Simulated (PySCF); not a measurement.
Precursor series M(amd)X3, M = Zr. Gas-phase values, no solvent. One relaxed conformer stands for each flexible species; it need not be the lowest.

The HOMO–LUMO gap from two functionals at the same geometries (BP86-D3(BJ)/def2-SVP), both in PySCF: PBE-D3(BJ)/def2-TZVP and TPSSh-D3(BJ)/def2-TZVP. 

```
species                            PBE-D3(BJ)/def2-TZVP (eV)
---------------------------------  -------------------------
X = Cl ([Zr(formamidinato)(Cl)3])                       3.48
X = F ([Zr(formamidinato)(F)3])                         4.10
X = Br ([Zr(formamidinato)(Br)3])                       3.37
X = OH ([Zr(formamidinato)(OH)3])                       4.28
X = NH2                                                 3.96
X = H ([Zr(formamidinato)(H)3])                         3.34
```

Q: What does TPSSh-D3(BJ)/def2-TZVP give for each?

A: 
- X = Cl ([Zr(formamidinato)(Cl)3]): 4.44
- X = F ([Zr(formamidinato)(F)3]): 5.13
- X = Br ([Zr(formamidinato)(Br)3]): 4.30
- X = OH ([Zr(formamidinato)(OH)3]): 5.32
- X = NH2: 5.00
- X = H ([Zr(formamidinato)(H)3]): 4.57
Over these rows, drawn at random from the members with no instability flagged (it was tested for open shells, ions and some series alone), PBE minus TPSSh-D3(BJ): mean -1.04 eV, from -1.22 eV to -0.94 eV.
